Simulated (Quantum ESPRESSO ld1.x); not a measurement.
Input (ld1.x (Quantum ESPRESSO 7.5)):

```
 &input
    atom='Es',
    iswitch=1,
    rel=2,
    dft='PW91',
    config='[Rn] 5f11',
    rel_dist='energy',
    lsmall=.true.,
    prefix='ld1',
    max_out_wfc=37,
    file_charge='ld1.rho',
 /
```

Command: `OMP_NUM_THREADS=1 ld1.x < ld1.in > ld1.out`

It prints (banner and zero overlaps left out):

```
     Program LD1 v.7.5 starts

     --------------------------- All-electron run ----------------------------

     dirac relativistic calculation

     atomic number is 99.00
     dft =PW91   lsd =0 sic =0 latt =0  beta=0.20 tr2=1.0E-14
     Exchange-correlation= PW91
                           (   1   4   2   2   0   0   0)
     mesh =2151 r(mesh) =  99.97100 a.u. xmin = -8.00 dx = 0.00800
     1 Ry =  13.60569312 eV, c = 137.03599908

     n l j   nl                  e(Ry)          e(Ha)          e(eV)
     Spin orbit split results
     1 0 0.5 1S 1( 2.00)    -10215.9722     -5107.9861   -138995.3821
     2 0 0.5 2S 1( 2.00)     -1963.8052      -981.9026    -26718.9309
     2 1 0.5 2P 1( 2.00)     -1896.9492      -948.4746    -25809.3081
     2 1 1.5 2P 1( 4.00)     -1488.3735      -744.1867    -20250.3525
     3 0 0.5 3S 1( 2.00)      -507.6768      -253.8384     -6907.2948
     3 1 0.5 3P 1( 2.00)      -477.4916      -238.7458     -6496.6047
     3 1 1.5 3P 1( 4.00)      -381.5287      -190.7644     -5190.9626
     4 0 0.5 4S 1( 2.00)      -135.3784       -67.6892     -1841.9172
     4 1 0.5 4P 1( 2.00)      -121.5301       -60.7651     -1653.5016
     4 1 1.5 4P 1( 4.00)       -95.5978       -47.7989     -1300.6738
     3 2 1.5 3D 1( 4.00)      -335.5713      -167.7857     -4565.6807
     3 2 2.5 3D 1( 6.00)      -317.0266      -158.5133     -4313.3666
     5 0 0.5 5S 1( 2.00)       -31.7229       -15.8615      -431.6127
     5 1 0.5 5P 1( 2.00)       -26.0696       -13.0348      -354.6953
     5 1 1.5 5P 1( 4.00)       -19.4164        -9.7082      -264.1733
     4 2 1.5 4D 1( 4.00)       -74.1507       -37.0754     -1008.8717
     4 2 2.5 4D 1( 6.00)       -69.5307       -34.7653      -946.0133
     6 0 0.5 6S 1( 2.00)        -5.3182        -2.6591       -72.3579
     5 2 1.5 5D 1( 4.00)       -11.2516        -5.6258      -153.0862
     5 2 2.5 5D 1( 6.00)       -10.2680        -5.1340      -139.7029
     4 3 2.5 4F 1( 6.00)       -41.2693       -20.6347      -561.4974
     4 3 3.5 4F 1( 8.00)       -39.9946       -19.9973      -544.1536
     6 1 0.5 6P 1( 2.00)        -3.6580        -1.8290       -49.7696
     6 1 1.5 6P 1( 4.00)        -2.6405        -1.3202       -35.9257
     5 3 2.5 5F 1( 6.00)        -1.4521        -0.7260       -19.7565
     5 3 3.5 5F 1( 5.00)        -1.3207        -0.6604       -17.9692
     Averaged results
     1 0     1S 1( 2.00)    -10215.9722     -5107.9861   -138995.3821
     2 0     2S 1( 2.00)     -1963.8052      -981.9026    -26718.9309
     2 1     2P 1( 6.00)     -1624.5654      -812.2827    -22103.3377
     3 0     3S 1( 2.00)      -507.6768      -253.8384     -6907.2948
     3 1     3P 1( 6.00)      -413.5164      -206.7582     -5626.1766
     4 0     4S 1( 2.00)      -135.3784       -67.6892     -1841.9172
     4 1     4P 1( 6.00)      -104.2419       -52.1209     -1418.2831
     3 2     3D 1(10.00)      -324.4445      -162.2222     -4414.2923
     5 0     5S 1( 2.00)       -31.7229       -15.8615      -431.6127
     5 1     5P 1( 6.00)       -21.6341       -10.8171      -294.3473
     4 2     4D 1(10.00)       -71.3787       -35.6893      -971.1567
     6 0     6S 1( 2.00)        -5.3182        -2.6591       -72.3579
     5 2     5D 1(10.00)       -10.6614        -5.3307      -145.0562
     4 3     4F 1(14.00)       -40.5409       -20.2704      -551.5867
     6 1     6P 1( 6.00)        -2.9797        -1.4898       -40.5403
     5 3     5F 1(11.00)        -1.3770        -0.6885       -18.7352

     final scf error:  6.7E-15 reached in  41 iterations

     Etot =  -68018.019655 Ry,  -34009.009827 Ha, -925432.302259 eV

     Ekin =   87543.992884 Ry,   43771.996442 Ha, 1191096.701943 eV
     Encl = -179445.485641 Ry,  -89722.742821 Ha,-2441480.209938 eV
     Eh   =   24989.352108 Ry,   12494.676054 Ha,  339997.456130 eV
     Exc  =   -1105.879006 Ry,    -552.939503 Ha,  -15046.250393 eV
```

Run on one thread of a shared host, so times are rough (Intel(R) Xeon(R) Processor @ 2.60GHz): 1.1 s of CPU time, 1.2 s wall, 41 iterations on 2151 mesh points.
